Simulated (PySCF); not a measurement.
Values are calculated unless marked as measured or tabulated.
Si3GeH10N

Si3GeH10N is a small molecule (built as: Si site whose three back bonds go to SiH3, NHSiH3, GeH3), neutral, doublet. The structure, one conformer, was relaxed in the gas phase by PBE0-D3(BJ)/def2-SVP. No frequency run checks that it is a minimum.

SMILES: [SiH3]N[Si]([SiH3])[GeH3]

Coordinates in Å:
```
Si1     0.218    0.042    0.914
Si2    -0.735    2.038    1.686
N3      1.272    0.360   -0.448
Si4     1.669   -0.684   -1.795
Ge5    -1.422   -1.589    0.326
H6     -1.602    2.717    0.668
H7     -1.561    1.732    2.894
H8      0.349    2.996    2.074
H9      1.846    1.197   -0.368
H10     2.484   -1.874   -1.397
H11     2.448    0.124   -2.779
H12     0.410   -1.185   -2.424
H13    -2.355   -1.131   -0.816
H14    -0.755   -2.912   -0.099
H15    -2.277   -1.858    1.579
```

EPR values by unrestricted B3LYP, IGLO-III on N Si, def2-TZVP-core on Ge, pcH-1 on H (-core: s and p functions uncontracted, three tight s functions added).

Predict g and the largest hyperfine couplings. Where does the spin sit?

g = 2.0012, 2.0025, 2.0052. The spin sits on Si1 (80 %, bonded to 1 Ge + 1 N + 1 Si) by Mulliken populations.
```csv
atom,isotope,isotropic (MHz),"dipolar, principal values (MHz)"
Si1,29Si,-425.6,"-132.0, 64.8, 67.2"
Si2,29Si,-66.9,"-14.7, 5.8, 9.0"
H13,1H,70.5,"-1.6, -0.7, 2.2"
H6,1H,63.4,"-2.4, -0.3, 2.6"
Ge5,73Ge,-18.3,"-4.0, 1.4, 2.6"
N3,14N,7.4,"-6.7, -6.2, 12.9"
```

How do the isotropic couplings move with BHandHLYP?

Si1 -425.6 to -458.5 MHz, Si2 -66.9 to -65.0 MHz, H13 70.5 to 69.2 MHz, H6 63.4 to 62.6 MHz.

Hyperfine couplings lack scalar relativity, which matters from Cu on.

Timing: of two timed runs behind this (inputs of 15 atoms), the shorter took 3.8 min of wall time and the longer 4.2 min, on one thread of Arm Neoverse V2. The hosts were shared with other jobs.
